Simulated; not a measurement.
(HMg-mu-Me)2 (C2H8Mg2). Total charge 0; singlet. Geometry PBE0-D4/def2-SVP.

| atom | x (Å) | y (Å) | z (Å) |
| --- | --- | --- | --- |
| Mg1 | -0.7051 | 0.7785 | -0.8820 |
| H2 | -1.6311 | 1.7031 | -1.9743 |
| C3 | -0.9056 | -1.4412 | -0.5631 |
| Mg4 | 0.6989 | -0.7769 | 0.8881 |
| H5 | 1.5756 | -1.6895 | 2.0301 |
| C6 | 0.9164 | 1.4386 | 0.5523 |
| H7 | -1.9827 | -1.4127 | -0.3053 |
| H8 | -0.5778 | -2.4305 | -0.1872 |
| H9 | -0.8723 | -1.5774 | -1.6625 |
| H10 | 0.6975 | 1.7244 | 1.6000 |
| H11 | 0.7710 | 2.3837 | -0.0072 |
| H12 | 2.0153 | 1.3001 | 0.5110 |

B3LYP takes the VWN-RPA correlation.

Q: Estimate the orbital energies around the gap (eV) with HF/6-31G, PBE-D4/def2-SVP, revPBE-D4/def2-TZVP, r2SCAN-D4/def2-TZVP, B3LYP-D4/6-31G.

A: 
```
orbital  HF/6-31G  PBE-D4/def2-SVP  revPBE-D4/def2-TZVP  r2SCAN-D4/def2-TZVP  B3LYP-D4/6-31G
 HOMO−5    -14.93            -9.79                -9.84               -10.26          -10.99
 HOMO−4    -14.81            -9.68                -9.74               -10.16          -10.88
 HOMO−3    -12.98            -8.29                -8.20                -8.54           -9.30
 HOMO−2    -10.37            -6.19                -6.18                -6.49           -7.27
 HOMO−1    -10.29            -6.12                -6.11                -6.40           -7.10
   HOMO    -10.23            -6.02                -6.00                -6.30           -7.03
   LUMO      1.25            -1.43                -1.31                -1.08           -0.96
 LUMO+1      2.09            -0.87                -0.94                -0.54           -0.24
 LUMO+2      2.25            -0.45                -0.38                -0.08           -0.09
 LUMO+3      2.47            -0.15                -0.23                 0.22            0.14
 LUMO+4      3.33             0.33                 0.30                 0.65            0.78
 LUMO+5      3.81             0.91                 0.73                 1.48            1.20
```

Cost: 5 timed runs behind this (inputs of 12 atoms) took 0.81 to 5.5 s of wall time each (median 2.1 s), on 4 threads of Intel Xeon at 2.5 GHz. For example: PBE-D4/def2-SVP single point, 1.9 s; B3LYP-D4/6-31G single point, 2.1 s; revPBE-D4/def2-TZVP single point, 3.2 s; r2SCAN-D4/def2-TZVP single point, 5.5 s. Launch command: `dft run in.yaml --threads 4 --pin off --events-out ev --progress --plain --max-ram 3916MiB`. The times give a sense of scale, and aren't a controlled comparison. The hosts were shared, and the program was a development build.
